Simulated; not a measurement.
A set of 12 reactions (isomerisation), with CCSD(T)/CBS values in kJ/mol:

```csv
reaction,ΔE
`CCCCC(=O)O` → `CCOC(=O)CC`,32.9
`[SiH3]C1=C[Se][SiH2]1` → `C1=C[Se][SiH2][SiH2]1`,-52.3
`N[Si]1(F)CO1` → `N=C(F)O[SiH3]`,218.9
`NC(S)C=O` → `N=CSCO`,13.6
`NC/C=C\F` → `C/C=N/CF`,-18.9
`C=C(O)BF` → `O/C=C/BF`,-28.5
`F[CH2][GeH]([F])[SiH3]` → `[CH3][GeH]([F])[SiH2]F`,-237.0
`[BH2][GaH][O]CC` → `B[CH]([GaH2])CO`,-18.9
`CCCCCC(C)C` → `CCCC(C)C(C)C`,0.6
`CNCNC` → `CNCCN`,-25.3
`CNB(F)[SiH3]` → `BN(C)[SiH2]F`,-78.6
`F[SiH2]C1C[SiH2]1` → `CC1(F)[SiH2][SiH2]1`,264.9
```

Computed with an electronic-structure code on PBE0-D4/def2-TZVP structures; ΔE is electronic, products minus reactants. CCSD(T)/CBS is the MP2 limit (def2-TZVPP, def2-QZVPP) plus CCSD(T) − MP2 in def2-TZVPP, frozen cores. Double bonds are as drawn, so ΔE can hold a change between cis and trans. Functionals use def2-TZVPP. B3LYP here is the variant with VWN-RPA as its local correlation; programs differ in this. For Ga, Ge, Se outer-core shells are correlated without core-valence functions, which leaves a few kJ/mol of doubt a bond. Scalar relativity is left out up to krypton. One conformer a species, not always the lowest. Close contacts that the SMILES don't draw, and that count in the energies: O···Ga 2.13 Å in `B[CH]([GaH2])CO`.

Q: Give the mean, mean absolute and largest difference (level minus CCSD(T)/CBS, kJ/mol) for: PBE-D4, PBE0-D4, ωB97X-V, ωB97M-V, PBE0, B3LYP, HF/def2-TZVPP, MP2/def2-TZVPP, SCS-MP2/def2-TZVPP, CCSD/def2-TZVPP, HF/def2-QZVPP, MP2/def2-QZVPP, MP2/CBS(def2), CCSD/CBS(def2). (Estimate.)

A: The calculation gave: 
```
             level  mean  mean absolute  largest
            PBE-D4  -3.8           13.4    -40.5
           PBE0-D4  -2.3            9.2    -24.8
           ωB97X-V  -0.8            7.2    -19.7
           ωB97M-V  -0.6            4.5    -12.5
              PBE0  -1.5            9.2     25.4
             B3LYP  -0.8            9.8    -25.1
     HF/def2-TZVPP   1.3           14.0    -42.5
    MP2/def2-TZVPP   0.3            6.0     18.1
SCS-MP2/def2-TZVPP   0.6            5.0     13.9
   CCSD/def2-TZVPP   0.5            3.5    -12.3
     HF/def2-QZVPP   1.6           14.4    -39.6
    MP2/def2-QZVPP   0.9            7.1     20.6
     MP2/CBS(def2)   1.2            7.5     20.5
    CCSD/CBS(def2)   1.3            1.9      6.0
```

The largest T1 diagnostic in the set is 0.014, for `[BH2][GaH][O]CC` (customary mark 0.02).

CCSD(T)/CBS is a level of theory with its own doubt, and the functionals carry their triple-zeta basis error, so these figures describe this set and don't rank the functionals.

Wall times of runs on species here (9 to 26 atoms): PBE0-D4/def2-TZVPP single point (24 runs), 1.9 to 8.5 s each on 2 to 6 threads, plus one NVIDIA H100 GPU for 6 of the runs; wB97X-V/def2-TZVPP single point (24 runs), 4.6 to 22 s each on 2 to 6 threads, plus one NVIDIA H100 GPU for 6 of the runs; MP2/def2-QZVPP single point (24 runs), 3.1 to 63 s each on 2 to 6 threads, plus one NVIDIA H100 GPU for 8 of the runs; PBE0-D4/def2-TZVP vibrational analysis (7 runs), 89 s to 3.4 min each on 2 to 4 threads. They ran on various AMD EPYC, Arm Neoverse and Intel Xeon processors (where recorded). Some hosts and some GPUs were shared, and the program was a development build.
